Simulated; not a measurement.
All-electron atom: Ga27+ in 2s2 3d2 (not the ground configuration).

Method: scalar-relativistic Kohn-Sham, Wu-Cohen GGA, spin-polarised, spherical densities, finite nucleus; open shells are filled with parallel spins first; Fermi nuclear charge, rms radius 3.9973 fm; computed with a radial shooting solver on a logarithmic mesh with Libxc functionals.

Energy parts (eV):
total: -9059.566
kinetic: 9194.923
electron-nucleus: -18742.973
Hartree: 727.716
exchange-correlation: -239.232

Orbitals (lengths in bohr, moments of r in powers of bohr):
orbital  occ.  eigenvalue (eV)     <r^4>    <r^2>
2s up       1        -3000.140  0.003137  0.04356
2s down     1        -2986.989  0.003106  0.04334
3d up       2        -1207.421   0.03509   0.1468

The highest occupied level is 3d up at -1207.4 eV. Spin moment in Bohr magnetons: 2. The spin density at the nucleus is -11.51 e/bohr^3 (2s -11.51). The electron density at the nucleus is 3327 e/bohr^3 (large components only). Summed over all electrons, <r^2> = 0.3805 bohr^2, which gives a Langevin (diamagnetic) susceptibility term of -0.301 x 10^-6 cm^3/mol. The density falls to 0.001 e/bohr^3 at r = 0.99 bohr.

Run on one thread of a shared host, so times are rough (Arm Neoverse V2): 0.12 s of CPU time, 0.13 s wall, 34 iterations on 2189 mesh points.

Empty levels of this run are not shown, since the potential may be unsettled where no density lies.
